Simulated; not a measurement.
`CC(C)C(N)=O` + `N[SiH3]` → `NC(=O)N[SiH3]` + propane  (substitution at a C–C bond)

Gas-phase electronic energies from the program, PBE0-D4/def2-TZVP geometries. CBS: MP2 limit from def2 TZ/QZ plus the TZ coupled-cluster correction, frozen cores. This one scheme is used for every species. Functionals use def2-TZVPP. Each species was taken in one conformer, which may not be the lowest.

`CC(C)C(N)=O`:

Cartesian coordinates in Å:
```
C -0.793 -0.356 -1.372
C 0.243 -0.070 -0.292
C 0.807 1.339 -0.422
C -0.409 -0.219 1.074
N 0.129 -1.165 1.883
O -1.350 0.466 1.417
H -1.175 -1.377 -1.303
H -0.356 -0.221 -2.364
H -1.636 0.329 -1.265
H 1.063 -0.793 -0.382
H 1.252 1.482 -1.410
H 1.575 1.537 0.330
H 0.008 2.071 -0.291
H -0.267 -1.297 2.798
H 0.908 -1.728 1.599
```

`N[SiH3]`:

```xyz
7

N    -0.359   -0.555   -0.837
Si    0.205    0.433    0.453
H    -1.253   -1.012   -0.760
H     0.292   -1.132   -1.344
H    -0.890    1.365    0.826
H     0.618   -0.287    1.695
H     1.388    1.188   -0.033
```

`NC(=O)N[SiH3]`:

```xyz
11

N    -0.994    0.369    1.846
C    -0.216    0.522    0.731
O     0.399    1.546    0.489
N    -0.174   -0.527   -0.148
Si    0.773   -0.286   -1.600
H    -0.873    1.082    2.544
H    -1.220   -0.550    2.181
H    -0.757   -1.332    0.008
H     2.205   -0.084   -1.286
H     0.254    0.827   -2.428
H     0.604   -1.567   -2.338
```

`CCC`:

Cartesian coordinates in Å:
```
C 0.487 0.470 1.092
C 0.127 -0.597 0.072
C -0.581 -0.028 -1.146
H -0.408 0.988 1.451
H 1.148 1.224 0.656
H 0.995 0.044 1.960
H 1.036 -1.120 -0.245
H -0.508 -1.354 0.544
H -0.832 -0.809 -1.868
H 0.046 0.709 -1.656
H -1.510 0.473 -0.862
```

| level | ΔE (kJ/mol) |
| --- | --- |
| ωB97X-V | -30.4 |
| PBE0 | -34.7 |
| SCS-MP2/def2-QZVPP | -25.7 |
| HF/CBS(def2) | -40.9 |

**Question.** What does CCSD(T)/CBS give? (Best estimate.)

**Answer.** Computed: -25.1 kJ/mol. The listed levels differ from it by -5.3, -9.6, -0.6, -15.8 kJ/mol.

Largest T1 diagnostic among the species: 0.014.

In def2-TZVPP, CCSD(T) changes the Hartree–Fock value by +14.8 kJ/mol (the triples alone add +1.9 kJ/mol) and MP2 changes it by +16.3 kJ/mol.

CCSD(T)/CBS has its own doubt, a few kJ/mol and more with outer-core shells, so smaller differences from it don't rank the levels.

Wall-clock times of runs on species here (7 to 15 atoms): PBE0-D4/def2-TZVPP single point (4 runs), 0.6 to 2.6 s each on 2 to 4 threads, plus one NVIDIA H100 GPU for one of the runs; PBE0-D4/def2-TZVP relaxation (4 runs), 4 to 27 s each on 2 to 4 threads, plus one NVIDIA H100 GPU for one of the runs; CCSD(T)/def2-TZVPP single point (4 runs), 3.6 s to 2.5 min each on 2 to 4 threads, plus one NVIDIA H100 GPU for one of the runs; PBE0-D4/def2-TZVP vibrational analysis (3 runs), 15 s to 1.7 min each on 2 to 4 threads, plus one NVIDIA H100 GPU for one of the runs. They ran on various AMD EPYC and Arm Neoverse processors (where recorded). Some hosts and some GPUs were shared, and the program was a development build.
